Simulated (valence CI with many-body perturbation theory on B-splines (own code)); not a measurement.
Results of a calculation; reference values are marked as such.
# Ladder of approximations for Bh65+

Method: valence CI with perturbative core correlation (CI+MBPT): six valence electrons over a frozen Dirac-Fock core [Kr], radial functions for each j: 7 s, 7 p, 8 d, 6 f, 4 g, 1 h, with the one-electron correlation potential Σ1 (screened to all orders), the two-electron term Σ2, the three-electron term Σ3, Breit, model QED; selected single and double excitations, second order for the rest, scaled by the run's own slope (own B-spline code, finite nucleus).

No measured spectrum was set against this ion. As an estimate, large intervals hold to a few tenths of a per cent, small ones and those within an open d or f shell to about a per cent. Among the levels kept, up to 560 cm⁻¹ of a level comes from second order outside the variational space, and about a tenth of that is noise between levels of different J, which matters for small intervals. The list stops below the first excitations out of the core. Only levels of the ground parity were solved; by the run's estimate the other parity begins above the list, which can be wrong where configurations are misplaced.

Each rung adds one term. CI alone is the Dirac-Coulomb CI over the frozen core; QED comes last and gives the full result, which names the levels. Energies are above (4d3/2^4 4d5/2^2) J=4 on the same rung, in eV.

Levels are named by their leading jj configuration (3d3/2^4 stands for four electrons in 3d with j = 3/2), which in mixed levels can hold well under half, so a name can repeat and another be missing. Letters in brackets count levels of one name in rising energy.

```
                    Level  CI alone    + Σ1    + Σ2    + Σ3  + Breit    Full
    (4d3/2^4 4d5/2^2) J=2      5.02    5.02    5.06    4.89     5.17    5.17
    (4d3/2^4 4d5/2^2) J=0     17.84   17.84   18.22   17.88    18.45   18.45
(4d3/2^3 4d5/2^3) J=3 [a]    118.85  119.13  119.76  119.78   118.18  118.44
(4d3/2^3 4d5/2^3) J=4 [a]    119.41  119.69  120.19  120.20   118.42  118.68
(4d3/2^3 4d5/2^3) J=1 [a]    121.85  122.13  122.93  122.85   121.44  121.70
    (4d3/2^3 4d5/2^3) J=5    125.65  125.92  126.16  126.06   123.89  124.15
    (4d3/2^3 4d5/2^3) J=6    126.46  126.74  126.85  126.73   124.25  124.51
(4d3/2^3 4d5/2^3) J=2 [a]    129.58  129.86  130.36  130.04   128.40  128.66
(4d3/2^3 4d5/2^3) J=3 [b]    130.94  131.22  131.61  131.38   129.58  129.84
    (4d3/2^3 4d5/2^3) J=0    135.73  136.01  136.30  136.01   134.38  134.63
(4d3/2^3 4d5/2^3) J=1 [b]    139.66  139.94  140.33  139.97   138.65  138.91
(4d3/2^3 4d5/2^3) J=4 [b]    140.69  140.97  141.29  140.88   139.03  139.29
(4d3/2^3 4d5/2^3) J=3 [c]    141.02  141.30  141.58  141.18   139.56  139.82
(4d3/2^3 4d5/2^3) J=2 [b]    141.14  141.42  141.83  141.44   139.88  140.14
```

Q: How does the ionisation energy move along the ladder, and which term matters most?

A: CI alone 4573.1, + Σ1 4576.0, + Σ2 4580.9, + Σ3 4580.7, + Breit 4577.7, + QED 4577.8 eV. The largest step is Σ2, 4.9 eV. NIST lists 4580 ± 30 eV (theoretical).

Run time: the calculation behind this took 15 min (wall time) on one thread of Intel Xeon at 2.3 GHz. The host was shared with other jobs, which can slow a run.
